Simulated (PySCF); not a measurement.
Isomers of C3H10F2N2Si, mass 140.058 u with the commonest isotopes. Method: CAM-B3LYP/def2-SVPD in PySCF (dipole) on a GFN2-xTB geometry, gas phase. One conformer each, none proved a minimum here; rigid rotors.

Problem. Order these by rotational constant A, smallest first.
A. `[NH2:1][SiH2:2][NH:3][CH2:4][CH2:5][CH:6]([F:7])[F:8]` with H–N1–Si2–N3 -49° and 177°, N1–Si2–N3–C4 -179°, Si2–N3–C4–C5 81°, N3–C4–C5–C6 -178°, C4–C5–C6–F7 -59°
B. `[CH3:1][NH:2][Si:3]([F:4])([F:5])[N:6]([CH3:7])[CH3:8]` with C1–N2–Si3–F4 -79°, N2–Si3–N6–C7 -43°
C. `[CH3:1][NH:2][Si@H:3]([NH2:4])[CH2:5][CH:6]([F:7])[F:8]` with C1–N2–Si3–N4 -75°, N2–Si3–N4–H -177° and 44°, N2–Si3–C5–C6 48°, Si3–C5–C6–F7 -71°

Solution. B (2369 MHz), C (2657 MHz), A (4889 MHz).

Problem. Order these by dipole moment, smallest first.
A. `[NH2:1][SiH2:2][NH:3][CH2:4][CH2:5][CH:6]([F:7])[F:8]` with H–N1–Si2–N3 -49° and 177°, N1–Si2–N3–C4 -179°, Si2–N3–C4–C5 81°, N3–C4–C5–C6 -178°, C4–C5–C6–F7 -59°
B. `[CH3:1][NH:2][Si:3]([F:4])([F:5])[N:6]([CH3:7])[CH3:8]` with C1–N2–Si3–F4 -79°, N2–Si3–N6–C7 -43°
C. `[CH3:1][NH:2][Si@H:3]([NH2:4])[CH2:5][CH:6]([F:7])[F:8]` with C1–N2–Si3–N4 -75°, N2–Si3–N4–H -177° and 44°, N2–Si3–C5–C6 48°, Si3–C5–C6–F7 -71°

Solution. A (2.35 D), B (2.89 D), C (3.19 D).

Problem. Order these by radius of gyration √(Σ m r²/M), largest first.
A. `[CH3:1][NH:2][Si@H:3]([NH2:4])[CH2:5][CH:6]([F:7])[F:8]` with C1–N2–Si3–N4 -75°, N2–Si3–N4–H -177° and 44°, N2–Si3–C5–C6 48°, Si3–C5–C6–F7 -71°
B. `[CH3:1][NH:2][Si:3]([F:4])([F:5])[N:6]([CH3:7])[CH3:8]` with C1–N2–Si3–F4 -79°, N2–Si3–N6–C7 -43°
C. `[NH2:1][SiH2:2][NH:3][CH2:4][CH2:5][CH:6]([F:7])[F:8]` with H–N1–Si2–N3 -49° and 177°, N1–Si2–N3–C4 -179°, Si2–N3–C4–C5 81°, N3–C4–C5–C6 -178°, C4–C5–C6–F7 -59°

Solution. C (2.572 Å), A (2.188 Å), B (1.972 Å).

| SMILES | point group | Ia (u·Å²) | Ib (u·Å²) | Ic (u·Å²) | κ | μa (D) | μb (D) | μc (D) |
| --- | --- | --- | --- | --- | --- | --- | --- | --- |
| CN[Si](F)(F)N(C)C | C1 | 213.31 | 396.29 | 479.82 | -0.66 | 0.48 | 2.57 | 1.23 |
| CN[Si@H](N)CC(F)F | C1 | 190.22 | 521.44 | 629.36 | -0.82 | 2.82 | 1.48 | 0.10 |
| N[SiH2]NCCC(F)F | C1 | 103.37 | 852.44 | 897.52 | -0.99 | 1.73 | 0.58 | 1.49 |

Timing: 3 timed runs behind this (TDDFT CAM-B3LYP/def2-SVPD; inputs of 18 atoms) took 1.9 to 2.1 min of wall time each, on one thread of Arm Neoverse N1. The hosts were shared with other jobs.
